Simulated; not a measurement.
All-electron atom: the protactinium ion Pa75+ in [Ne] 3s2 3p4 (the NIST ground configuration). All-electron calculation, Dirac Kohn-Sham, BLYP, spin-unpolarised, spherical densities, finite nucleus; open shells fill j = l - 1/2 first; Fermi nuclear charge, rms radius 5.6995 fm. Program: a radial shooting solver on a logarithmic mesh with Libxc functionals. Some entries of the table are withheld. Estimate them.

orbital,occ.,eigenvalue (hartree),<1/r> (bohr^-1)
1s1/2,2,-4389.110,120.1
2s1/2,2,-1010.729,(1)
2p1/2,2,(2),30.52
2p3/2,4,(3),22.73
3s1/2,2,(4),11.99
3p1/2,2,-393.7638,(5)
3p3/2,2,-357.2472,(6)

Answer. 
(1) 2s1/2 <1/r> (bohr^-1): 30.61
(2) 2p1/2 eigenvalue (hartree): -986.5475
(3) 2p3/2 eigenvalue (hartree): -850.7052
(4) 3s1/2 eigenvalue (hartree): -402.8079
(5) 3p1/2 <1/r> (bohr^-1): 11.90
(6) 3p3/2 <1/r> (bohr^-1): 9.765

The run behind this took 0.06 s on one thread (processor not recorded).
